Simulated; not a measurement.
The numbers below are computed, except where a source is named.
U12+, configuration [Hg].

Level of theory: non-relativistic Kohn-Sham, TPSS, spin-polarised, spherical densities, point nucleus; meta-GGA in the generalised Kohn-Sham scheme; relativity is left out, which matters for an element this heavy (a radial shooting solver on a logarithmic mesh with Libxc functionals).

Energy parts (eV):
| part | energy |
|---|---|
| total | -697511.32 |
| kinetic | 697381.48 |
| electron-nucleus | -1639781.17 |
| Hartree | 256533.04 |
| exchange-correlation | -11644.66 |

Orbitals (lengths in bohr, moments of r in powers of bohr; r(max) is where P^2 peaks; r(90%) holds 90 % of the orbital's charge):
| orbital | occ. | eigenvalue (eV) | r(90%) | <r^2> | r(max) | <r> |
|---|---|---|---|---|---|---|
| 1s | 2 | -100690.5 | 0.0292 | 0.0003607 | 0.01091 | 0.01643 |
| 2s | 2 | -17609.13 | 0.105 | 0.005541 | 0.05903 | 0.06878 |
| 2p | 6 | -17037.44 | 0.0935 | 0.004070 | 0.04570 | 0.05801 |
| 3s | 2 | -4573.906 | 0.249 | 0.03338 | 0.1595 | 0.1712 |
| 3p | 6 | -4295.282 | 0.241 | 0.03047 | 0.1495 | 0.1624 |
| 3d | 10 | -3776.669 | 0.217 | 0.02306 | 0.1166 | 0.1408 |
| 4s | 2 | -1289.765 | 0.519 | 0.1499 | 0.3478 | 0.3652 |
| 4p | 6 | -1161.077 | 0.524 | 0.1505 | 0.3446 | 0.3647 |
| 4d | 10 | -921.9441 | 0.532 | 0.1496 | 0.3322 | 0.3610 |
| 4f | 14 | -591.7379 | 0.536 | 0.1411 | 0.2822 | 0.3478 |
| 5s | 2 | -418.8024 | 1.05 | 0.6231 | 0.7142 | 0.7481 |
| 5p | 6 | -368.4618 | 1.10 | 0.6741 | 0.7350 | 0.7767 |
| 5d | 10 | -279.8558 | 1.22 | 0.8110 | 0.7846 | 0.8486 |
| 6s | 2 | -184.9602 | 1.99 | 2.288 | 1.405 | 1.439 |

The highest occupied level is 6s at -184.96 eV. Virial ratio -V/T = 2.00019. Summed over all electrons, <r^2> = 23.17 bohr^2, which gives a Langevin (diamagnetic) susceptibility term of -18.3 x 10^-6 cm^3/mol. The density falls to 0.001 e/bohr^3 at r = 2.57 bohr.

Timing: the run behind this took 0.23 s (wall time) on one thread (processor not recorded).
